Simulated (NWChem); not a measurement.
BH₄SCl; SMILES of its parts BCl.S

```xyz
7

B      0.9567     0.1633     0.0000
H      1.5778     0.0106    -1.0309
H      1.5778     0.0106     1.0309
Cl    -0.2108     1.5643     0.0000
S     -0.1427    -1.5547     0.0000
H     -1.0366    -1.2781     0.9786
H     -1.0366    -1.2781    -0.9786
```
Atoms are numbered in this order, from 1.

Results from NWChem. Structure relaxed at the PBE0/def2-SVP level.

**Question.** Order these by “dipole (D)”, lowest first: PBE/aug-pcseg-1; PBE/def2-SVP; PBE/STO-3G.

**Answer.** PBE/aug-pcseg-1 (4.12), PBE/def2-SVP (4.31), PBE/STO-3G (5.55)
